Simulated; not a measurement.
`COCC=N` + HI → `COCI` + `C=N`  (substitution at a C–C bond)

Computed with an electronic-structure code on PBE0-D4/def2-TZVP structures; ΔE is electronic, products minus reactants. CBS: MP2 limit from def2 TZ/QZ plus the TZ coupled-cluster correction, frozen cores. This one scheme is used for every species. DFT in def2-TZVPP. Elements past krypton have def2 core potentials. For I outer-core shells are correlated without core-valence functions, which leaves a few kJ/mol of doubt a bond. Each species was taken in one conformer, which may not be the lowest.

CCSD(T)/CBS gives +1.8 kcal/mol.

Another level gave +4.2 kcal/mol. Which?
A. PBE0/def2-TZVPP
B. ωB97X-V/def2-TZVPP
C. PBE-D4/def2-TZVPP
D. B2PLYP/def2-TZVPP

B. ωB97X-V 4.2, B2PLYP 1.9, PBE-D4 0.8, PBE0 2.8 kcal/mol.

Largest T1 diagnostic among the species: 0.012.

From PBE to PBE0 (25 % exact exchange), in def2-TZVPP and without D4, ΔE moves by +1.9 kcal/mol. In def2-TZVPP, CCSD(T) changes the Hartree–Fock value by −1.8 kcal/mol (the triples alone add −0.9 kcal/mol) and MP2 changes it by −3.1 kcal/mol.

CCSD(T)/CBS has its own doubt, a few kJ/mol and more with outer-core shells, so smaller differences from it don't rank the levels.

Wall-clock times of runs on species here (2 to 12 atoms): PBE0-D4/def2-TZVPP single point (4 runs), 0.35 to 2.4 s each; CCSD(T)/def2-TZVPP single point (4 runs), 0.8 s to 2.8 min each. They ran on 2 to 4 threads of Arm Neoverse V1 (where recorded). Some hosts were shared with other jobs. The program was a development build.
